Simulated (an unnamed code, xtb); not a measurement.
## Isomers of C6H4BrCl in order of energy

4 gas-phase structures of C6H4BrCl, from a drawn sample of its isomers (lower ones may exist). Each was relaxed with GFN2-xTB:

A. `Clc1ccc(Br)cc1`, a singlet
B. `C=C1C=CC(Br)=C1Cl`, a singlet
C. `Clc1ccccc1Br`, a singlet
D. `Clc1cccc(Br)c1`, a singlet

**Question.** Which do you expect lowest at r2SCAN-D4/def2-SVP//GFN2-xTB, and how would the others follow?

**Answer.** Calculated order at r2SCAN-D4/def2-SVP//GFN2-xTB: D (0.0), A (0.1), C (7.0), B (152.1) kJ/mol. Less than 1 kcal/mol parts D and A, so the order within that pair means little.

Energies above the lowest of each column, in kJ/mol; the last columns are at r2SCAN-D4/def2-SVP geometries and were run for some of them only (a dash: not run or not comparable):

```tsv
structure	GFN2-xTB	HF/STO-3G	r2SCAN-D4/def2-SVP//GFN2-xTB	r2SCAN-D4/def2-SVP	CCSD(T)/def2-SVP + ΔMP2/def2-TZVPP
D	0.4	0.9	0.0	0.0	0.0
A	0.0	0.0	0.1	0.2	0.2
C	6.4	8.2	7.0	6.6	6.9
B	135.8	179.4	152.1	–	–
```

Every level run on D puts it lowest or level with the lowest. Frequencies (GFN2-xTB) were run for A, C, D alone. ΔMP2 is the change of the MP2 energy from the smaller to the larger basis.

Over these structures GFN2-xTB departs from r2SCAN-D4/def2-SVP//GFN2-xTB by 6.1 kJ/mol on average once a common shift is removed. The r2SCAN-D4/def2-SVP//GFN2-xTB energy: about 2.4 s on a shared host (unnamed code, xtb 6.7.1).

Hardware for the timed runs behind this: 4 threads of Arm Neoverse V2. The machines were shared, and the unnamed code was a development build.
